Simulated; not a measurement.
Consider the formal exchange of groups at a C–N bond: `N#CN` + `C[SiH](O)Cl` → `C[Si](O)(Cl)C#N` + NH₃.

Gas-phase electronic energies from the program, PBE0-D4/def2-TZVP geometries. CCSD(T)/CBS adds triple-zeta CCSD(T) − MP2 to the extrapolated MP2 energy (def2 sets, frozen cores). This one scheme is used for every species. One conformer a species, not always the lowest.

`N#CN`:

```xyz
5

N     0.219    0.202   -1.880
C     0.130    0.043   -0.741
N     0.073   -0.180    0.574
H     0.327    0.604    1.155
H    -0.750   -0.669    0.892
```

`C[SiH](O)Cl`:

```xyz
9

C    -0.678   -0.541   -0.813
Si    0.056    0.511    0.523
O     1.640    0.848    0.284
Cl   -0.183   -0.496    2.310
H    -1.741   -0.710   -0.624
H    -0.572   -0.048   -1.782
H    -0.185   -1.515   -0.862
H    -0.608    1.824    0.653
H     2.271    0.127    0.312
```

`C[Si](O)(Cl)C#N`:

Cartesian coordinates in Å:
```
C -1.224 0.185 -0.765
Si 0.137 -0.050 0.442
O 0.660 1.399 0.955
Cl -0.426 -1.237 2.008
C 1.554 -0.955 -0.343
N 2.435 -1.498 -0.849
H -1.571 -0.778 -1.144
H -2.064 0.696 -0.287
H -0.878 0.791 -1.606
H 1.377 1.447 1.590
```

NH₃:

Z-matrix (Å, degrees):
```
N
H 1 1.013
H 1 1.013 2 107.1
H 1 1.013 2 107.1 3 -114.5
```

```
          species  CCSD(T)/CBS(def2) energy (Eh)
           `N#CN`                     -148.62764
    `C[SiH](O)Cl`                     -865.21254
`C[Si](O)(Cl)C#N`                     -957.36808
              NH₃                      -56.50880
```

(1) Work out ΔE.

Largest T1 diagnostic among the species: 0.014.

Results:

(1) ΔE = (-957.36808) + (-56.50880) − (-148.62764) − (-865.21254) = -0.03670 Eh = -96.4 kJ/mol.

The D4 term adds −5.9 kJ/mol with B3LYP and −3.5 kJ/mol with PBE0; it sums over pairs of atoms, weighted by their polarisabilities, and B3LYP, whose exchange is more repulsive, gets the larger term. In def2-TZVPP, CCSD(T) changes the Hartree–Fock value by −15.2 kJ/mol (the triples alone add −2.0 kJ/mol) and MP2 changes it by −19.3 kJ/mol.

B3LYP here is the variant with VWN-RPA as its local correlation; programs differ in this.

Wall times of runs on species here (4 to 10 atoms): PBE0-D4/def2-TZVPP single point (4 runs), 0.46 to 4.2 s each; PBE0-D4/def2-TZVP vibrational analysis (3 runs), 7.5 s to 2.5 min each; PBE0-D4/def2-TZVP relaxation (4 runs), 2.4 to 41 s each; CCSD(T)/def2-TZVPP single point (4 runs), 1.6 s to 3.7 min each. They ran on 2 to 4 threads of various AMD EPYC and Arm Neoverse processors (where recorded). Some hosts were shared, and the program was a development build.
